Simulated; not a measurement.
Values are calculated unless marked as measured or tabulated.
All-electron atom: Xe6+ in [Kr] 4d10 5s2. Code: a radial shooting solver on a logarithmic mesh with Libxc functionals. Model: scalar-relativistic Kohn-Sham, r2SCAN, spin-polarised, spherical densities, finite nucleus; meta-GGA in the generalised Kohn-Sham scheme; Fermi nuclear charge, rms radius 4.7859 fm.

X-ray form factor f0, the Fourier transform of the density (f0(0) = 48):

| sin(theta)/lambda (1/angstrom) | f0 (electrons) |
|---|---|
| 0.05 | 47.606 |
| 0.1 | 46.472 |
| 0.15 | 44.734 |
| 0.2 | 42.570 |
| 0.25 | 40.168 |
| 0.3 | 37.688 |
| 0.4 | 32.924 |
| 0.5 | 28.775 |
| 0.6 | 25.369 |
| 0.8 | 20.569 |
| 1 | 17.584 |
| 1.25 | 14.875 |
| 1.5 | 12.468 |
| 2 | 8.527 |

Timing: the calculation behind this took 0.23 s on one thread (processor not recorded).
